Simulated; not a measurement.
I2.25+, 50.75 electrons, occupied as [Kr] 4d10 5s2 5p(up 2.75, down 0) (fractional occupations, a model configuration). Calculated with a radial shooting solver on a logarithmic mesh with Libxc functionals: scalar-relativistic Kohn-Sham, LDA (Slater exchange, Perdew-Wang correlation), spin-polarised, spherical densities, point nucleus.

Unscreened Slater integrals over Kohn-Sham orbitals (hartree). They are taken over the spin-up orbitals.

integral      value
F0(5p,5p)   0.41525
F2(5p,5p)   0.22556
F0(5p,5s)   0.44454
G1(5p,5s)   0.29687
F0(5p,4d)   0.51692
F2(5p,4d)   0.14706
G1(5p,4d)  0.046830
G3(5p,4d)  0.043544
F0(5p,4p)   0.52551
F2(5p,4p)   0.12654
G0(5p,4p)  0.024998
G2(5p,4p)  0.032050
F0(5s,5s)   0.48355
F0(5s,4d)   0.58909
G2(5s,4d)  0.074346
F0(5s,4p)   0.60125
G1(5s,4p)  0.043214
F0(4d,4d)   0.98042
F2(4d,4d)   0.49519
F4(4d,4d)   0.32827
F0(4d,4p)    1.0491
F2(4d,4p)   0.53208
G1(4d,4p)   0.67734
G3(4d,4p)   0.41931
F0(4p,4p)    1.1346
F2(4p,4p)   0.59456

Derived for the open shells (J is the average intra-shell exchange parameter used in DFT+U). 5p: J = F2/5 = 0.04511 hartree.

Time and hardware: the run behind this took 0.29 s on one thread (processor not recorded).
